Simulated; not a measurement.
Reactions of `Cl[SiH2][SiH](Cl)Cl`.

Computed with an electronic-structure code on PBE0-D4/def2-TZVP structures; ΔE is electronic, products minus reactants. CCSD(T)/CBS is the MP2 limit (def2-TZVPP, def2-QZVPP) plus CCSD(T) − MP2 in def2-TZVPP, frozen cores. This one scheme is used for every species, atoms too. DFT in def2-TZVPP. No spin–orbit coupling; open shells (•) take unrestricted orbitals. Spin–orbit coupling would lower the free atoms: a little for Cl. Bonds to Ge are less sure, by a few kJ/mol each and by 10 to 20 or more in all where they break to atoms, as the def2 sets lack core-valence functions. Scalar relativity is left out up to krypton. One conformer a species, not always the lowest.

```json
{"reaction": "`Cl[SiH2][SiH](Cl)Cl` + `CCS` → `CCS[SiH2]Cl` + `Cl[SiH2]Cl`", "CCSD(T)/CBS(def2) (kJ/mol)": "?"}
{"reaction": "`Cl[SiH2][SiH](Cl)Cl` + H₂O → `O[SiH](Cl)Cl` + `[SiH3]Cl`", "CCSD(T)/CBS(def2) (kJ/mol)": "-112"}
{"reaction": "`Cl[SiH2][SiH](Cl)Cl` + `C[SiH2]N` → `C[SiH2]N[SiH2]Cl` + `Cl[SiH2]Cl`", "CCSD(T)/CBS(def2) (kJ/mol)": "-82"}
{"reaction": "`Cl[SiH2][SiH](Cl)Cl` + NH₃ → `N[SiH](Cl)Cl` + `[SiH3]Cl`", "CCSD(T)/CBS(def2) (kJ/mol)": "?"}
{"reaction": "`Cl[SiH2][SiH](Cl)Cl` + `CC[NH][GeH3]` → `CC[N]([GeH3])[SiH2]Cl` + `Cl[SiH2]Cl`", "CCSD(T)/CBS(def2) (kJ/mol)": "-85"}
{"reaction": "`Cl[SiH2][SiH](Cl)Cl` + H–F → `F[SiH2][SiH](Cl)Cl` + HCl", "CCSD(T)/CBS(def2) (kJ/mol)": "-26"}
{"reaction": "`Cl[SiH2][SiH](Cl)Cl` → Cl• + `Cl[SiH][SiH2]Cl`•", "CCSD(T)/CBS(def2) (kJ/mol)": "?"}
{"reaction": "`Cl[SiH2][SiH](Cl)Cl` + `N[SiH2]S` → `S[SiH](Cl)Cl` + `N[SiH2][SiH2]Cl`", "CCSD(T)/CBS(def2) (kJ/mol)": "5"}
{"reaction": "`Cl[SiH2][SiH](Cl)Cl` + `CCN` → `CCN[SiH2]Cl` + `Cl[SiH2]Cl`", "CCSD(T)/CBS(def2) (kJ/mol)": "-74"}
{"reaction": "`Cl[SiH2][SiH](Cl)Cl` + `[OH][Al-]1([F])[O]C(C(F)(F)F)=CC(C(F)(F)F)=[O+]1` → `F[SiH2][SiH](Cl)Cl` + `[OH][Al-]1([Cl])[O]C(C(F)(F)F)=CC(C(F)(F)F)=[O+]1`", "CCSD(T)/CBS(def2) (kJ/mol)": "2"}
```

**Question.** Fill in the missing values. (Best estimate.)

**Answer.** The calculation gave: `Cl[SiH2][SiH](Cl)Cl` + `CCS` → `CCS[SiH2]Cl` + `Cl[SiH2]Cl`: -69.3 kJ/mol; `Cl[SiH2][SiH](Cl)Cl` + NH₃ → `N[SiH](Cl)Cl` + `[SiH3]Cl`: -70.5 kJ/mol; `Cl[SiH2][SiH](Cl)Cl` → Cl• + `Cl[SiH][SiH2]Cl`•: +460.9 kJ/mol.

Largest T1 diagnostic: 0.015, for `[OH][Al-]1([F])[O]C(C(F)(F)F)=CC(C(F)(F)F)=[O+]1`.

Wall times of runs on species here (2 to 18 atoms): PBE0-D4/def2-TZVPP single point (24 runs), 0.15 to 8.5 s each on 2 to 11 threads, plus one NVIDIA H100 GPU for 3 of the runs; MP2/def2-QZVPP single point (18 runs), 3.7 to 37 s each on 2 to 11 threads, plus one NVIDIA H100 GPU for 4 of the runs; PBE0-D4/def2-TZVP relaxation (24 runs), 0.65 to 63 s each on 2 to 11 threads, plus one NVIDIA H100 GPU for 4 of the runs; PBE0-D4/def2-TZVP vibrational analysis (20 runs), 0.8 s to 4.1 min each on 2 to 4 threads, plus one NVIDIA H100 GPU for 2 of the runs. They ran on various AMD EPYC, Arm Neoverse and Intel Xeon processors (where recorded). Some hosts and some GPUs were shared, so the times are rough. The program was a development build.
